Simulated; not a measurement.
Ra49+, 39 electrons, occupied as [Kr] 4d1 5s2 (not the ground configuration).

All-electron calculation, scalar-relativistic Kohn-Sham, AM05, spin-polarised, spherical densities, finite nucleus; open shells are filled with parallel spins first (spin-orbit coupling, left out, can overturn this in heavy ions); Fermi nuclear charge, rms radius 5.7211 fm. Program: a radial shooting solver on a logarithmic mesh with Libxc functionals.

Energy parts (hartree):
part                       energy
total                 -23182.9540
kinetic                27044.9454
electron-nucleus      -54504.6607
Hartree                 4595.8736
exchange-correlation    -319.1123

Orbitals (lengths in bohr, moments of r in powers of bohr; <r^-3> diverges for s and p1/2; r(max) is where P^2 peaks; r(90%) holds 90 % of the orbital's charge):
| orbital | occ. | eigenvalue (hartree) | r(max) | <r> | r(90%) | <r^-3> |
|---|---|---|---|---|---|---|
| 1s up | 1 | -3917.667 | 0.008792 | 0.01457 | 0.0269 | - |
| 1s down | 1 | -3917.665 | 0.008792 | 0.01457 | 0.0269 | - |
| 2s up | 1 | -796.9524 | 0.05168 | 0.06120 | 0.0954 | - |
| 2s down | 1 | -796.8983 | 0.05168 | 0.06120 | 0.0954 | - |
| 2p up | 3 | -686.8860 | 0.04364 | 0.05636 | 0.0921 | 39410 |
| 2p down | 3 | -686.8394 | 0.04364 | 0.05636 | 0.0921 | 39420 |
| 3s up | 1 | -265.0205 | 0.1451 | 0.1561 | 0.229 | - |
| 3s down | 1 | -264.9858 | 0.1451 | 0.1561 | 0.229 | - |
| 3p up | 3 | -233.8748 | 0.1465 | 0.1586 | 0.237 | 9702 |
| 3p down | 3 | -233.8367 | 0.1465 | 0.1586 | 0.237 | 9703 |
| 3d up | 5 | -205.8150 | 0.1191 | 0.1434 | 0.221 | 1125 |
| 3d down | 5 | -205.7655 | 0.1191 | 0.1434 | 0.221 | 1125 |
| 4s up | 1 | -122.4278 | 0.3089 | 0.3138 | 0.444 | - |
| 4s down | 1 | -122.2856 | 0.3088 | 0.3139 | 0.444 | - |
| 4p up | 3 | -110.9384 | 0.3222 | 0.3268 | 0.466 | 3244 |
| 4p down | 3 | -110.7993 | 0.3222 | 0.3269 | 0.466 | 3242 |
| 4d up | 1 | -99.81930 | 0.3158 | 0.3239 | 0.471 | 370.1 |
| 4d down | 0 | -99.67997 | 0.3157 | 0.3240 | 0.471 | 370.0 |
| 5s up | 1 | -69.81830 | 0.5527 | 0.5368 | 0.744 | - |
| 5s down | 1 | -69.77177 | 0.5531 | 0.5372 | 0.745 | - |

The highest occupied level is 5s down at -1898.6 eV. The configuration is held as typed, so some empty levels lie below it. The spin density at the nucleus is -5.36 e/bohr^3 (1s -3.89, 2s -20.72, 3s -8.39, 4s 6.09, 5s 21.54). The density falls to 0.001 e/bohr^3 at r = 1.13 bohr. Spin moment in Bohr magnetons: 1. Summed over all electrons, <r^2> = 2.214 bohr^2, which gives a Langevin (diamagnetic) susceptibility term of -1.75 x 10^-6 cm^3/mol. The electron density at the nucleus is 4.857e+06 e/bohr^3 (large components only).

Run on one thread of a shared host, so times are rough (AMD EPYC 7R43 64-Core Processor): 0.2 s of CPU time, 0.2 s wall, 14 iterations on 2189 mesh points.
